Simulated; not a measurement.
Results of a calculation; reference values are marked as such.
Ra5+, 83 electrons, occupied as [Hg] 6p3. Code: a radial shooting solver on a logarithmic mesh with Libxc functionals. Model: Dirac Kohn-Sham, PBEsol, spin-unpolarised, spherical densities, point nucleus; open shells are shared between the two j in proportion to 2j + 1; speed of light set to 274.072 atomic units (2 times the physical value, a model run).

Radial electron density D(r) = 4 pi r^2 rho(r):

```
   r/bohr * D(r) (the largest magnitude, 163, reaches the edge; | marks zero)
 0.001191 |  *
 0.001375 |   *
 0.001601 |    *
 0.001849 |     *
 0.002136 |       *
 0.002486 |         *
 0.002871 |           *
 0.003342 |              *
  0.00386 |                 *
 0.004458 |                     *
  0.00519 |                        *
 0.005994 |                            *
 0.006922 |                               *
 0.008058 |                                   *
 0.009307 |                                     *
  0.01083 |                                      *
  0.01251 |                                       *
  0.01445 |                                      *
  0.01682 |                                     *
  0.01943 |                                    *
  0.02262 |                                    *
  0.02612 |                                     *
  0.03017 |                                         *
  0.03512 |                                              *
  0.04056 |                                                   *
  0.04684 |                                                      *
  0.05453 |                                                      *
  0.06297 |                                                   *
  0.07331 |                                               *
  0.08467 |                                             *
  0.09778 |                                              *
   0.1138 |                                                  *
   0.1315 |                                                    *
   0.1518 |                                                 *
   0.1767 |                                          *
   0.2041 |                                  *
   0.2376 |                                *
   0.2744 |                                   *
   0.3169 |                                     *
    0.369 |                                  *
   0.4261 |                           *
   0.4961 |                  *
   0.5729 |            *
   0.6616 |          *
   0.7703 |          *
   0.8896 |        *
    1.027 |      *
    1.196 |    *
    1.381 |  *
    1.608 | *
    1.857 | *
    2.145 |*
    2.497 |*
    2.883 *
     3.33 *
    3.877 *
    4.477 *
    5.212 *
```

D(r) has 4 maxima, at r = 0.0121, 0.0511, 0.131, 0.322 bohr, and minima at 0.0214, 0.0867, 0.234 bohr, inside which lie 1.94, 11.36, 30.64 electrons.

Time and hardware: the calculation behind this needed 0.49 s of wall time on one thread of Intel Xeon Platinum 8259CL. The host was shared with other jobs, which can slow a run.
